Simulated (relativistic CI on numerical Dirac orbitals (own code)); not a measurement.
## Inner-shell lines of Md⁸⁴⁺

These numbers are calculated, not measured: Dirac-Coulomb-Breit CI, separate exchange-only KLI orbitals for each configuration, model QED (radiative potential, 1s self-energy scaled to tabulated hydrogen-like ionisation energies), valence Slater integrals scaled by 0.85 (own radial code, finite nucleus).

Configurations in the expansion (outside the closed core 1s2 2p6): 2s²3s²3p⁵, 2s3s²3p⁶, 2s3s²3p⁵4p, 2s²3s3p⁶, 2s3s3p⁶4p. Levels of other configurations are missing.

The table holds the strongest lines. The upper levels have an inner-shell vacancy. Auger decay, open to those above the ionisation limit, is not computed, and radiative decays to configurations outside the model are missing too. Absolute energies can be off by a few tenths of a per cent, and at this charge the scaling can make term splittings too narrow, so close lines can change order. LS names give the leading component, which can be well under half, for lower levels too. Brackets number the levels in order of energy.

| E (eV) | Upper | Lower | A (s⁻¹) | gA (s⁻¹) |
| --- | --- | --- | --- | --- |
| 22242.3 | 2s3s²3p⁶ ²S1/2 [4] | 2s²3s²3p⁵ ²P°1/2 [2] | 2.77e+15 | 5.54e+15 |
| 23904.3 | 2s3s²3p⁶ ²S1/2 [4] | 2s²3s²3p⁵ ²P°3/2 [1] | 2.11e+15 | 4.21e+15 |
| 28858.6 | 2s3s3p⁶4p ⁴P°3/2 [20] | 2s²3s3p⁶ ²S1/2 [3] | 6.37e+14 | 2.55e+15 |
| 28866.6 | 2s3s²3p⁵4p ⁴P3/2 [5] | 2s²3s²3p⁵ ²P°3/2 [1] | 3.12e+14 | 1.25e+15 |
| 28867.2 | 2s3s²3p⁵4p ²D5/2 [6] | 2s²3s²3p⁵ ²P°3/2 [1] | 6.66e+14 | 3.99e+15 |
| 28875.0 | 2s3s²3p⁵4p ²P1/2 [7] | 2s²3s²3p⁵ ²P°3/2 [1] | 6.83e+14 | 1.37e+15 |
| 28876.9 | 2s3s²3p⁵4p ²D3/2 [8] | 2s²3s²3p⁵ ²P°3/2 [1] | 3.52e+14 | 1.41e+15 |
| 28895.2 | 2s3s²3p⁵4p ²D3/2 [16] | 2s²3s²3p⁵ ²P°1/2 [2] | 6.68e+14 | 2.67e+15 |
| 28911.6 | 2s3s3p⁶4p ²P°1/2 [21] | 2s²3s3p⁶ ²S1/2 [3] | 5.16e+14 | 1.03e+15 |
| 28922.4 | 2s3s²3p⁵4p ⁴P1/2 [18] | 2s²3s²3p⁵ ²P°1/2 [2] | 5.53e+14 | 1.11e+15 |
| 29520.2 | 2s3s3p⁶4p ²P°3/2 [27] | 2s²3s3p⁶ ²S1/2 [3] | 4.14e+14 | 1.66e+15 |
| 29523.3 | 2s3s3p⁶4p ²P°1/2 [28] | 2s²3s3p⁶ ²S1/2 [3] | 6.30e+14 | 1.26e+15 |
| 29523.8 | 2s3s²3p⁵4p ²P3/2 [10] | 2s²3s²3p⁵ ²P°3/2 [1] | 2.85e+14 | 1.14e+15 |
| 29528.5 | 2s3s²3p⁵4p ²P1/2 [11] | 2s²3s²3p⁵ ²P°3/2 [1] | 4.57e+14 | 9.15e+14 |
| 29529.0 | 2s3s²3p⁵4p ²D5/2 [12] | 2s²3s²3p⁵ ²P°3/2 [1] | 4.79e+14 | 2.87e+15 |
| 29533.3 | 2s3s²3p⁵4p ²D5/2 [13] | 2s²3s²3p⁵ ²P°3/2 [1] | 1.68e+14 | 1.01e+15 |
| 29538.7 | 2s3s²3p⁵4p ²P3/2 [14] | 2s²3s²3p⁵ ²P°3/2 [1] | 3.72e+14 | 1.49e+15 |
| 29557.3 | 2s3s²3p⁵4p ²P1/2 [24] | 2s²3s²3p⁵ ²P°1/2 [2] | 6.54e+14 | 1.31e+15 |
| 29560.5 | 2s3s²3p⁵4p ²D3/2 [25] | 2s²3s²3p⁵ ²P°1/2 [2] | 5.39e+14 | 2.16e+15 |
| 29571.1 | 2s3s3p⁶4p ²P°3/2 [29] | 2s²3s3p⁶ ²S1/2 [3] | 2.33e+14 | 9.34e+14 |

The calculation behind this needed 0.28 s on one thread (processor not recorded).
